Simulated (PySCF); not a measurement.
Level of theory: CAM-B3LYP-D3(BJ)/def2-TZVP (PySCF). Gas-phase values, no solvent. Excitations are Tamm–Dancoff values on a coarser integration grid. The basis has no diffuse functions, so Rydberg states are missing or too high.

Reference species (SMILES): `C(=C)=NB` (neutral, multiplicity 1).

The brightest of the four lowest singlets (TDA) is 5.83 eV, the HOMO is -8.27 eV and the T1 excitation (TDA) is 3.74 eV.

Changed species: `C#CNB`.

Task: What does the change do to the brightest of the four lowest singlets (TDA), HOMO and T1 excitation (TDA)?

Result: the brightest of the four lowest singlets (TDA) increases by 0.27 eV, to 6.10 eV; the HOMO falls by 0.32 eV, to -8.59 eV; the T1 excitation (TDA) rises by 1.06 eV, to 4.80 eV.
